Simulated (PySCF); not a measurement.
Correlation energy of Ni⁺ (nickel, charge +1)

[Ar] 3d8 4s1, high-spin 4F determinant (an excited configuration). Computed with PySCF 2.14 in aug-cc-pVTZ (8s7p5d3f2g, 93 functions), with no relativity, point nucleus. Frozen: [Ar]; 9 electrons correlated.

```csv
level,correlation energy (mhartree)
CCSD,-278.70
(T),-8.05
CCSD(T),-286.75
```

Diagnostics: T1 = 0.012, D1 = 0.0336, largest double amplitude 0.020.

Problem. Is a single reference adequate?

Solution. Yes: T1 lies below 0.03 and no double amplitude reaches 0.07.
